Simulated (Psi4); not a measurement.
NP, charge +2, singlet, geometry from GFN2-xTB of the parent state (a state made from the parent by changing its charge); MP2/3-21G (Psi4).

Psi4 was given this input:
```
memory 2 GB

molecule {
2 1
  N    -0.00000000   -0.00000000   -0.99436149
  P     0.00000000    0.00000000    0.46403536
}

set basis 3-21g

energy('mp2')
print_variables()
```

Question: Predict the main parts of the log of this Psi4 run.

Answer: 
```
    SCF Algorithm Type (re)set to DF.

   => Loading Basis Set <=

    Name: 3-21G
    Role: ORBITAL
    Keyword: BASIS

         ---------------------------------------------------------
                                   SCF
               by Justin Turney, Rob Parrish, Andy Simmonett
                          and Daniel G. A. Smith
                              RHF Reference
         ---------------------------------------------------------

  ==> Geometry <==

    Molecular point group: c2v
    Full point group: C_inf_v

    Geometry (in Angstrom), charge = 2, multiplicity = 1:

       Center              X                  Y                   Z               Mass
    ------------   -----------------  -----------------  -----------------  -----------------
         N            0.000000000000     0.000000000000    -1.004340032462    14.003074004430
         P            0.000000000000     0.000000000000     0.454056817538    30.973761998420

  Running in c2v symmetry.

  Rotational constants: A = ************  B =      0.82190  C =      0.82190 [cm^-1]
  Rotational constants: A = ************  B =  24639.80826  C =  24639.80826 [MHz]
  Nuclear repulsion =   38.099099789162331

  Charge       = 2
  Multiplicity = 1
  Electrons    = 20
  Nalpha       = 10
  Nbeta        = 10

  ==> Algorithm <==

  SCF Algorithm Type is DF.
  DIIS enabled.
  MOM disabled.
  Fractional occupation disabled.
  Guess Type is SAD.
  Energy threshold   = 1.00e-08
  Density threshold  = 1.00e-08
  Integral threshold = 1.00e-12

  ==> Primary Basis <==

  Basis Set: 3-21G
    Blend: 3-21G
    Number of shells: 12
    Number of basis functions: 22
    Number of Cartesian functions: 22
    Spherical Harmonics?: false
    Max angular momentum: 1

   => Loading Basis Set <=

    Name: (3-21G AUX)
    Role: JKFIT
    Keyword: DF_BASIS_SCF

  ==> Integral Setup <==

  SCF_SUBTYPE=INCORE selected. In-core MEM_DF algorithm will be used.
  Using in-core AOs.

  ==> MemDFJK: Density-Fitted J/K Matrices <==

    J tasked:                   Yes
    K tasked:                   Yes
    wK tasked:                   No
    Algorithm:                 Core
    Schwarz Cutoff:           1E-12
    Mask sparsity (%):       0.4132
    Fitting Condition:        1E-10

   => Auxiliary Basis Set <=

  Basis Set: (3-21G AUX)
    Blend: DEF2-UNIVERSAL-JKFIT
    Number of shells: 63
    Number of basis functions: 248
    Number of Cartesian functions: 248
    Spherical Harmonics?: false
    Max angular momentum: 4

  Minimum eigenvalue in the overlap matrix is 6.3721440297E-02.
  Reciprocal condition number of the overlap matrix is 2.1041528858E-02.
    Using symmetric orthogonalization.

  ==> Pre-Iterations <==

  SCF Guess: Superposition of Atomic Densities via on-the-fly atomic UHF (no occupation information).

   -------------------------
    Irrep   Nso     Nmo
   -------------------------
     A1        12      12
     A2         0       0
     B1         5       5
     B2         5       5
   -------------------------
    Total      22      22
   -------------------------

  ==> Iterations <==

                           Total Energy        Delta E     RMS |[F,P]|

   @DF-RHF iter SAD:  -392.36626655660984   -3.92366e+02   0.00000e+00
   @DF-RHF iter   1:  -391.70070567012124    6.65561e-01   2.64396e-02 ADIIS/DIIS
   @DF-RHF iter   2:  -391.71433516386543   -1.36295e-02   3.40272e-02 ADIIS/DIIS
   @DF-RHF iter   3:  -391.81946628993728   -1.05131e-01   1.10604e-02 ADIIS/DIIS
   @DF-RHF iter   4:  -391.83767021565978   -1.82039e-02   3.50474e-03 ADIIS/DIIS
   @DF-RHF iter   5:  -391.84380126886686   -6.13105e-03   1.46259e-03 ADIIS/DIIS
   @DF-RHF iter   6:  -391.84585925902491   -2.05799e-03   4.77628e-04 ADIIS/DIIS
   @DF-RHF iter   7:  -391.84600946766693   -1.50209e-04   9.62589e-05 DIIS
   @DF-RHF iter   8:  -391.84601281743028   -3.34976e-06   1.46444e-05 DIIS
   @DF-RHF iter   9:  -391.84601285283657   -3.54063e-08   4.39342e-06 DIIS
   @DF-RHF iter  10:  -391.84601285879455   -5.95799e-09   2.09658e-07 DIIS
   @DF-RHF iter  11:  -391.84601285880723   -1.26761e-11   5.35863e-08 DIIS
   @DF-RHF iter  12:  -391.84601285880780   -5.68434e-13   1.35849e-09 DIIS
  Energy and wave function converged.

  ==> Post-Iterations <==

    Orbital Energies [Eh]
    ---------------------

    Doubly Occupied:

       1A1   -80.278888     2A1   -16.337856     3A1    -8.323525
       4A1    -6.206598     1B1    -6.198977     1B2    -6.198977
       5A1    -1.883826     6A1    -1.270188     2B2    -1.161425
       2B1    -1.161425

    Virtual:

       7A1    -0.761984     3B1    -0.578655     3B2    -0.578655
       8A1    -0.306420     9A1    -0.050610     4B2     0.025189
       4B1     0.025189    10A1     0.163596     5B1     0.729251
       5B2     0.729251    11A1     0.747294    12A1     1.727947

    Final Occupation by Irrep:
             A1    A2    B1    B2
    DOCC [     6,    0,    2,    2 ]
    NA   [     6,    0,    2,    2 ]
    NB   [     6,    0,    2,    2 ]

  @DF-RHF Final Energy:  -391.84601285880780

   => Energetics <=

    Nuclear Repulsion Energy =             38.0990997891623309
    One-Electron Energy =                -601.8468574804079481
    Two-Electron Energy =                 171.9017448324378279
    Total Energy =                       -391.8460128588077964

Computation Completed

Properties will be evaluated at   0.000000,   0.000000,   0.000000 [a0]

Properties computed using the SCF density matrix

 Multipole Moments:

 ------------------------------------------------------------------------------------
     Multipole            Electronic (a.u.)      Nuclear  (a.u.)        Total (a.u.)
 ------------------------------------------------------------------------------------

 L = 1.  Multiply by 2.5417464519 to convert [e a0] to [Debye]
 Dipole X            :          0.0000000            0.0000000            0.0000000
 Dipole Y            :          0.0000000            0.0000000            0.0000000
 Dipole Z            :          1.2274565           -0.4148477            0.8126087
 Magnitude           :                                                    0.8126087

 ------------------------------------------------------------------------------------

  //>>>>>>>>>>>>>>>>>>>>>>>>>>>>>>>>>>>//
  //               DFMP2               //
  //<<<<<<<<<<<<<<<<<<<<<<<<<<<<<<<<<<<//

   => Loading Basis Set <=

    Name: (3-21G AUX)
    Role: RIFIT
    Keyword: DF_BASIS_MP2

	 --------------------------------------------------------
	                          DF-MP2
	      2nd-Order Density-Fitted Moller-Plesset Theory

	        Rob Parrish, Justin Turney, Andy Simmonett,
	           Ed Hohenstein, and C. David Sherrill
	 --------------------------------------------------------

   => Auxiliary Basis Set <=

  Basis Set: (3-21G AUX)
    Blend: DEF2-SVP-RI
    Number of shells: 36
    Number of basis functions: 110
    Number of Cartesian functions: 128
    Spherical Harmonics?: true
    Max angular momentum: 3

	 --------------------------------------------------------
	                 NBF =    22, NAUX =   110
	 --------------------------------------------------------
	   CLASS    FOCC     OCC    AOCC    AVIR     VIR    FVIR
	   PAIRS       0      10      10      12      12       0
	 --------------------------------------------------------

	-----------------------------------------------------------
	 ==================> DF-MP2 Energies <====================
	-----------------------------------------------------------
	 Reference Energy          =    -391.8460128588077964 [Eh]
	 Singles Energy            =      -0.0000000000000000 [Eh]
	 Same-Spin Energy          =      -0.0529301172837494 [Eh]
	 Opposite-Spin Energy      =      -0.1605185943674750 [Eh]
	 Correlation Energy        =      -0.2134487116512244 [Eh]
	 Total Energy              =    -392.0594615704590069 [Eh]
	-----------------------------------------------------------
	 ================> DF-SCS-MP2 Energies <==================
	-----------------------------------------------------------
	 SCS Same-Spin Scale       =       0.3333333333333333 [-]
	 SCS Opposite-Spin Scale   =       1.2000000000000000 [-]
	 SCS Same-Spin Energy      =      -0.0176433724279165 [Eh]
	 SCS Opposite-Spin Energy  =      -0.1926223132409700 [Eh]
	 SCS Correlation Energy    =      -0.2102656856688865 [Eh]
	 SCS Total Energy          =    -392.0562785444766973 [Eh]
	-----------------------------------------------------------

  Variable Map:
  ----------------------------------------------------------------------------
  "CURRENT CORRELATION ENERGY"           =>      -0.213448711651
  "CURRENT ENERGY"                       =>    -392.059461570459
  "CURRENT REFERENCE ENERGY"             =>    -391.846012858808
  "CUSTOM SCS-MP2 CORRELATION ENERGY"    =>      -0.210265685669
  "CUSTOM SCS-MP2 TOTAL ENERGY"          =>    -392.056278544477
  "DD SOLVATION ENERGY"                  =>       0.000000000000
  "HF KINETIC ENERGY"                    =>     391.377700461190
  "HF POTENTIAL ENERGY"                  =>    -783.223713319998
  "HF TOTAL ENERGY"                      =>    -391.846012858808
  "HF VIRIAL RATIO"                      =>       2.001196574044
  "MP2 CORRELATION ENERGY"               =>      -0.213448711651
  "MP2 DOUBLES ENERGY"                   =>      -0.213448711651
  "MP2 OPPOSITE-SPIN CORRELATION ENERGY" =>      -0.160518594367
  "MP2 SAME-SPIN CORRELATION ENERGY"     =>      -0.052930117284
  "MP2 SINGLES ENERGY"                   =>      -0.000000000000
  "MP2 TOTAL ENERGY"                     =>    -392.059461570459
  "NUCLEAR REPULSION ENERGY"             =>      38.099099789162
  "ONE-ELECTRON ENERGY"                  =>    -601.846857480408
  "PCM POLARIZATION ENERGY"              =>       0.000000000000
  "PE ENERGY"                            =>       0.000000000000
  "SCF ITERATION ENERGY"                 =>    -391.846012858808
  "SCF ITERATIONS"                       =>      12.000000000000
  "SCF TOTAL ENERGY"                     =>    -391.846012858808
  "SCS-MP2 CORRELATION ENERGY"           =>      -0.210265685669
  "SCS-MP2 TOTAL ENERGY"                 =>    -392.056278544477
  "TWO-ELECTRON ENERGY"                  =>     171.901744832438

  Array Variable Map:
  ----------------------------------------------------------------------------
  "CURRENT DIPOLE"                       =>       0.000000000000 ... 0.812608725531 1 by 3
  "SCF DIPOLE"                           =>       0.000000000000 ... 0.812608725531 1 by 3
  "SCF TOTAL ENERGIES"                   =>    -392.366266556610 ... -391.846012858808 1 by 13
```
